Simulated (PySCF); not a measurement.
Species: C4H9FOSi.
Numbering: `[OH:1][CH2:2][CH2:3]/[C:4]([SiH3:5])=[CH:6]/[F:7]` (hydrogens: H8 on O1; H9, H10 on C2; H11, H12 on C3; H13, H14, H15 on Si5; H16 on C6)

Structure used (GFN2-xTB), in Å, numbered top down from 1:
```
atom  x, y, z in Å
O1     1.6549   -0.6749    1.0051
C2     0.7287   -1.5374    0.3937
C3     0.0336   -0.8783   -0.8018
C4    -0.6871    0.3543   -0.3467
Si5    0.3060    1.7519    0.4642
C6    -2.0008    0.4124   -0.4694
F7    -2.7186    1.4755   -0.0535
H8     2.3681   -0.4903    0.3846
H9    -0.0080   -1.7704    1.1658
H10    1.2155   -2.4717    0.0811
H11   -0.6529   -1.5940   -1.2595
H12    0.7900   -0.6042   -1.5433
H13    1.6085    1.8360   -0.2081
H14   -0.4166    2.9950    0.1818
H15    0.4152    1.5470    1.9026
H16   -2.6441   -0.3421   -0.9077
```

Computed, not measured: TDDFT B3LYP/def2-SVPD, vertical, gas phase, core orbitals frozen in the response (PySCF).

Transition dipole moments from the ground state, in atomic units and in the frame of the coordinates above (overall signs are arbitrary), for the states with f of 0.002 or more among the lowest 8:

| state | E (eV) | μx | μy | μz |
| --- | --- | --- | --- | --- |
| S1 | 6.185 | 0.628 | -0.077 | 0.057 |
| S2 | 6.492 | -0.486 | -0.196 | -0.162 |
| S3 | 6.850 | 0.166 | 0.026 | -0.095 |
| S4 | 6.900 | -0.913 | 0.034 | -0.197 |
| S5 | 7.053 | -0.131 | -0.237 | -0.103 |
| S6 | 7.121 | 0.329 | -0.160 | 0.230 |
| S8 | 7.375 | -0.206 | -0.102 | -0.119 |

Problem. What oscillator strength does each state have?

Solution. f = (2/3) ΔE |μ|² with ΔE in hartree (27.2114 eV).

```
state  |μ|² (au)  |μ| (D)      f
   S1      0.404     1.62  0.061
   S2      0.301     1.39  0.048
   S3      0.037     0.49  0.006
   S4      0.873     2.38  0.148
   S5      0.084     0.74  0.015
   S6      0.187     1.10  0.033
   S8      0.067     0.66  0.012
```

Problem. Which bond between heavy atoms lies closest to the direction of the S4 transition dipole?

Solution. C4–C6, at 7° from it; next O1–C2 at 45°.

Problem. What angle do the transition dipoles of S2 and S4 make?

Solution. |cos θ| = |μa·μb| / (|μa| |μb|) = 0.92, so θ ≈ 24° (taken between 0 and 90°, since the signs are arbitrary).

Problem. How is the summed strength of these states shared among x, y and z?

Solution. (2/3) Σ ΔE μα² gives 0.273 for x, 0.023 for y and 0.026 for z, 0.322 in all.

Problem. What peak molar absorption coefficient would the strongest computed level give as a lone Gaussian band 0.3 eV wide at half height?

Solution. ε(max) = 2.175×10⁸ f / FWHM, with the width in cm⁻¹. S4: 2.175×10⁸ × 0.1477 / 2420 ≈ 13000 L mol⁻¹ cm⁻¹.

On Arm Neoverse N1, one thread, shared host, this took 77 s of wall time and 0.95 GiB of memory at its peak.

One conformer stands for the species.
